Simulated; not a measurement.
A set of 12 reactions (redistribution), with CCSD(T)/CBS values in kJ/mol:

```tsv
reaction	ΔE
`F[CH2][AlH2]` + `[SiH3][O][InH][Br]` → `F[CH2][AlH][Br]` + `[SiH3][O][InH2]`	-29.7
`[BH2][GeH]([CH3])[CH3]` + `[NH2][Al]([Br])[Br]` → `[BH2][GeH]([CH3])[NH2]` + `[CH3][Al]([Br])[Br]`	73.0
`CO[SiH](F)O[SiH2]F` + `C=C[SiH3]` → `CO[SiH](F)[SiH3]` + `C=CO[SiH2]F`	216.3
`C[SiH2]F` + `BCCBO` → `C[SiH](O)F` + `BCCB`	11.2
`CBC[SiH2]O` + `[F][Al]([SiH3])[SH]` → `BC[SiH2]O` + `C[S][Al]([F])[SiH3]`	72.8
`N=[CH][AlH][F]` + `C[CH](C)[GaH][CH](C)C` → `N=[CH][AlH2]` + `C[CH](C)[Ga]([F])[CH](C)C`	78.1
`C[O][AlH][F]` + `CO[SiH2]N` → `C[O][AlH][O]C` + `N[SiH2]F`	10.7
`[OH][Zr]([OH])([OH])[F]` + `[SeH][SiH]1C[SiH2]1` → `[OH][Zr]([OH])([F])[SeH]` + `O[SiH]1C[SiH2]1`	30.3
`N[Si](F)(F)Cl` + `C=C[Si](N)(N)Cl` → `C=C[Si](F)(F)Cl` + `N[Si](N)(N)Cl`	5.4
`C=CB(C)BCl` + `[SiH3]CS` → `SCBCl` + `C=CB(C)[SiH3]`	-6.2
`C[BH][GaH2]` + `C[SiH2][AlH][CH2]O` → `C[BH][AlH][SiH2]C` + `O[CH2][GaH2]`	30.5
`N=C(F)BS` + `[CH3][GeH]([NH2])[F]` → `BC(=N)F` + `[CH3][Ge]([NH2])([F])[SH]`	64.5
```

Calculated with an electronic-structure code (gas phase, PBE0-D4/def2-TZVP geometries, no zero-point term in ΔE). CCSD(T)/CBS adds triple-zeta CCSD(T) − MP2 to the extrapolated MP2 energy (def2 sets, frozen cores). This one scheme is used for every species. Functionals use def2-TZVPP. def2 core potentials past Kr. For Br, Ga, Ge, In, Se, Zr outer-core shells are correlated without core-valence functions, which leaves a few kJ/mol of doubt a bond. Scalar relativity is left out up to krypton. One conformer a species, not always the lowest. Close contacts that the SMILES don't draw, and that count in the energies: H···Si 1.63 Å in `O[SiH]1C[SiH2]1`.

Task: Give the mean, mean absolute and largest difference (level minus CCSD(T)/CBS, kJ/mol) for: r2SCAN-D4, PBE0-D4, ωB97X-V, B2PLYP, PBE, r2SCAN, SCS-MP2/def2-TZVPP, CCSD/def2-TZVPP, CCSD(T)/def2-TZVPP, HF/def2-QZVPP, MP2/def2-QZVPP, SCS-MP2/def2-QZVPP, HF/CBS(def2), MP2/CBS(def2). (Estimate.)

Result: The calculation gave: 
| level | mean | mean absolute | largest |
| --- | --- | --- | --- |
| r2SCAN-D4 | -2.0 | 4.1 | -14.2 |
| PBE0-D4 | -3.4 | 4.7 | -25.3 |
| ωB97X-V | -1.0 | 4.3 | -15.2 |
| B2PLYP | -0.6 | 2.9 | 10.1 |
| PBE | -5.4 | 7.3 | -43.2 |
| r2SCAN | -2.1 | 4.2 | -15.2 |
| SCS-MP2/def2-TZVPP | 0.2 | 2.1 | 6.2 |
| CCSD/def2-TZVPP | -0.1 | 2.9 | 10.6 |
| CCSD(T)/def2-TZVPP | -1.1 | 2.4 | -7.1 |
| HF/def2-QZVPP | 3.1 | 9.2 | 47.9 |
| MP2/def2-QZVPP | 0.7 | 3.0 | -12.8 |
| SCS-MP2/def2-QZVPP | 1.0 | 2.3 | 8.8 |
| HF/CBS(def2) | 3.1 | 9.2 | 47.7 |
| MP2/CBS(def2) | 1.1 | 3.5 | -13.7 |

The largest T1 diagnostic in the set is 0.017, for `[OH][Zr]([OH])([OH])[F]` (customary mark 0.02).

CCSD(T)/CBS is a level of theory with its own doubt, and the functionals carry their triple-zeta basis error, so these figures describe this set and don't rank the functionals.

Wall times of runs on species here (6 to 22 atoms): PBE0-D4/def2-TZVPP single point (48 runs), 1.4 to 13 s each on 2 to 5 threads, plus one NVIDIA H100 GPU for 4 of the runs; r2SCAN-D4/def2-TZVPP single point (48 runs), 2.3 to 15 s each on 2 to 5 threads, plus one NVIDIA H100 GPU for 4 of the runs; CCSD(T)/def2-QZVPP single point (3 runs), 19 to 40 s each on one NVIDIA H100 GPU, with 2 threads; MP2/def2-QZVPP single point (45 runs), 3.7 to 46 s each on 2 to 5 threads, plus one NVIDIA H100 GPU for 5 of the runs; CCSD(T)/def2-TZVPP single point (48 runs), 1.9 s to 22 min each on 2 to 5 threads, plus one NVIDIA H100 GPU for 9 of the runs; PBE0-D4/def2-TZVP vibrational analysis (32 runs), 42 s to 3.3 min each on 2 to 4 threads. They ran on various AMD EPYC, Arm Neoverse and Intel Xeon processors (where recorded). Some hosts and some GPUs were shared, and the program was a development build.
